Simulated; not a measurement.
No4+, 98 electrons, occupied as [Xe] 4f14 5d10 5f12 6p6 7s2 (not the ground configuration). Method: Dirac Kohn-Sham, LDA (Slater exchange, Perdew-Zunger correlation), spin-unpolarised, spherical densities, finite nucleus; open shells fill j = l - 1/2 first; Fermi nuclear charge, rms radius 5.9 fm (estimated from 0.836 A^(1/3) + 0.57 fm); computed with a radial shooting solver on a logarithmic mesh with Libxc functionals.

Normalised radial functions P(r) = r R(r) (large component), r in bohr:

```
   r/bohr * 5d3/2, o 5f7/2 (the largest magnitude, 1.34, reaches the edge; | marks zero, & curves that meet)
0.0009116                             &
 0.001235                             &
 0.001674                             &
 0.002287                             &
   0.0031                             &
 0.004201                             &
  0.00574                             &
 0.007779                             &
  0.01054                             o*
   0.0144                             o*
  0.01952                             o *
  0.02667                             o   *
  0.03614                             o     *
  0.04898                             |o       *
  0.06692                             | o         *
  0.09069                             |    o    *
   0.1229                             |  *    o
   0.1679                    *        |          o
   0.2276             *               |          o
   0.3084                    *        |    o
   0.4213                      o      |           *
    0.571           o                 |                          *
   0.7739       o                     |                        *
    1.057          o                  |            *
    1.433                 o           |   *
    1.942                       o     |*
    2.653                           o *
    3.595                             &
    4.873                             &
    6.657                             &
```

5d3/2: eigenvalue -219.64 eV, 2 radial nodes at r = 0.133, 0.355 bohr, <r> = 0.697 bohr, 90 % of the charge inside 1.01 bohr. 5f7/2: eigenvalue -65.398 eV, 1 radial node at r = 0.359 bohr, <r> = 0.959 bohr, 90 % of the charge inside 1.48 bohr.

Time and hardware: the run behind this took 0.22 s of wall time on one thread (processor not recorded).
